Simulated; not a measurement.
Species: Fm8+. Configuration: [Rn] 5f6. All-electron calculation, scalar-relativistic Kohn-Sham, r2SCAN, spin-polarised, spherical densities, finite nucleus; open shells are filled with parallel spins first (spin-orbit coupling, left out, can overturn this in heavy ions); meta-GGA in the generalised Kohn-Sham scheme; Fermi nuclear charge, rms radius 5.89 fm (estimated from 0.836 A^(1/3) + 0.57 fm). Program: a radial shooting solver on a logarithmic mesh with Libxc functionals.

Unscreened Slater integrals over Kohn-Sham orbitals (cm^-1). They are taken over the spin-up orbitals.

integral    value
F0(5f,5f)  216330
F2(5f,5f)  111160
F4(5f,5f)   74112
F6(5f,5f)   55021
F0(5f,6p)  166780
F2(5f,6p)   72585
G2(5f,6p)   38749
G4(5f,6p)   30679
F0(5f,6s)  186690
G3(5f,6s)   52213
F0(5f,5d)  238650
F2(5f,5d)  120230
F4(5f,5d)   79826
G1(5f,5d)  147620
G3(5f,5d)   92540
G5(5f,5d)   66592
F0(6p,6p)  145840
F2(6p,6p)   80583
F0(6p,6s)  156170
G1(6p,6s)   98385
F0(6p,5d)  174870
F2(6p,5d)   62849
G1(6p,5d)   17962
G3(6p,5d)   17790
F0(6s,6s)  170610
F0(6s,5d)  198590
G2(6s,5d)   34463
F0(5d,5d)  270500
F2(5d,5d)  143600
F4(5d,5d)   98373

Derived for the open shells (J is the average intra-shell exchange parameter used in DFT+U). 5f: F4/F2 = 0.667, F6/F2 = 0.495, J = (286 F2 + 195 F4 + 250 F6)/6435 = 9324 cm^-1.

Timing: the run behind this took 0.31 s (wall time) on one thread (processor not recorded).
